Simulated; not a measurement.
Consider the substitution at a C–Cl bond: `Cl[CH2][GeH3]` + `N[SiH3]` → `[SiH3]N[CH2][GeH3]` + HCl.

Computed with an electronic-structure code on PBE0-D4/def2-TZVP structures; ΔE is electronic, products minus reactants. CCSD(T)/CBS is the MP2 limit (def2-TZVPP, def2-QZVPP) plus CCSD(T) − MP2 in def2-TZVPP, frozen cores. This one scheme is used for every species. DFT in def2-TZVPP. B3LYP here is the variant with VWN-RPA as its local correlation; programs differ in this. HSE06 is defined as in plane-wave codes. For Ge outer-core shells are correlated without core-valence functions, which leaves a few kJ/mol of doubt a bond. Scalar relativity is left out up to krypton. Each species was taken in one conformer, which may not be the lowest.

`Cl[CH2][GeH3]`:

```xyz
8

Cl    1.211   -1.651    0.973
C     0.472   -0.034    0.878
Ge   -0.504    0.183   -0.816
H    -0.197    0.074    1.731
H     1.272    0.700    0.965
H     0.479    0.015   -1.982
H    -1.608   -0.879   -0.894
H    -1.126    1.591   -0.853
```

`N[SiH3]`:

Z-matrix (Å, degrees):
```
Si
N 1 1.720
H 1 1.486 2 107.9
H 1 1.494 2 116.0 3 -120.3
H 1 1.486 2 107.9 3 119.4
H 2 1.007 1 119.6 3 -168.6
H 2 1.007 1 119.6 3 49.2
```

`[SiH3]N[CH2][GeH3]`:

Z-matrix (Å, degrees):
```
Si
N 1 1.719
H 1 1.486 2 107.4
H 1 1.495 2 114.8 3 120.7
H 1 1.488 2 108.5 3 -119.9
C 2 1.449 1 122.7 3 175.5
H 2 1.008 1 118.1 3 -31.1
Ge 6 1.970 2 111.2 1 -150.8
H 6 1.099 2 113.5 1 85.4
H 6 1.095 2 109.1 1 -33.0
H 8 1.542 6 108.2 2 -52.6
H 8 1.540 6 111.1 2 -172.2
H 8 1.537 6 110.1 2 66.1
```

HCl:

Cartesian coordinates in Å:
```
Cl 0.419 0.481 -0.036
H -0.419 -0.481 0.036
```

```
             level  ΔE (kJ/mol)  difference from CCSD(T)/CBS
       LDA (SPW92)          7.3                         -8.5
            PBE-D4         13.7                         -2.1
         revPBE-D4         11.1                         -4.7
           BLYP-D4         12.9                         -2.9
         r2SCAN-D4         16.7                          0.9
            B97M-V         16.1                          0.3
           PBE0-D4         13.6                         -2.2
          B3LYP-D4         13.2                         -2.6
        r2SCANh-D4         16.4                          0.6
        r2SCAN0-D4         16.0                          0.2
          HSE06-D4         13.8                         -2.0
          BHLYP-D4         14.1                         -1.7
      CAM-B3LYP-D4         12.3                         -3.5
           ωB97X-V         15.5                         -0.3
           ωB97M-V         16.1                          0.3
            B2PLYP         17.8                          2.0
          PBE-QIDH         15.6                         -0.2
               PBE         17.7                          1.9
            revPBE         21.0                          5.2
              BLYP         20.7                          4.9
            r2SCAN         18.1                          2.3
             B3LYP         19.3                          3.5
           r2SCANh         17.9                          2.1
           r2SCAN0         17.6                          1.8
             BHLYP         18.6                          2.8
         CAM-B3LYP         16.2                          0.4
RPA@PBE/def2-TZVPP         11.3                         -4.5
       HF/def2-SVP          5.7                        -10.1
     CCSD/def2-SVP         -3.5                        -19.3
  CCSD(T)/def2-SVP         -4.3                        -20.1
     HF/def2-TZVPP         21.1                          5.3
    MP2/def2-TZVPP         13.9                         -1.9
SCS-MP2/def2-TZVPP         15.1                         -0.7
   CCSD/def2-TZVPP         12.1                         -3.7
     HF/def2-QZVPP         21.4                          5.6
    MP2/def2-QZVPP         16.3                          0.5
SCS-MP2/def2-QZVPP         17.5                          1.7
      HF/CBS(def2)         21.5                          5.7
     MP2/CBS(def2)         17.8                          2.0
    CCSD/CBS(def2)         16.0                          0.2
       CCSD(T)/CBS         15.8                            0
```

Largest T1 diagnostic among the species: 0.011.

Leaving LDA and LC-ωPBE aside and taking each functional with its dispersion term where it has one, the values spread over 6.7 kJ/mol, from revPBE-D4 to B2PLYP. LDA lies −10.4 kJ/mol from PBE without D4. At CCSD(T), def2-SVP lies −20.2 kJ/mol from the extrapolated value and def2-TZVPP −3.9 kJ/mol. In def2-TZVPP, CCSD(T) changes the Hartree–Fock value by −9.1 kJ/mol (the triples alone add −0.1 kJ/mol) and MP2 changes it by −7.2 kJ/mol.

CCSD(T)/CBS has its own doubt, a few kJ/mol and more with outer-core shells, so smaller differences from it don't rank the levels.

Wall times of runs on species here (2 to 13 atoms): revPBE-D4/def2-TZVPP single point (4 runs), 0.2 to 2.2 s each; PBE0-D4/def2-TZVPP single point (4 runs), 0.2 to 4.4 s each; r2SCAN0-D4/def2-TZVPP single point (4 runs), 0.55 to 5.5 s each; r2SCAN-D4/def2-TZVPP single point (4 runs), 0.6 to 7 s each; PBE0-D4/def2-TZVP relaxation (4 runs), 0.65 to 52 s each; PBE0-D4/def2-TZVP vibrational analysis (4 runs), 1.5 s to 2.3 min each. They ran on 2 to 4 threads of Arm Neoverse V1 or Arm Neoverse V2 (where recorded). Some hosts were shared, and the program was a development build.
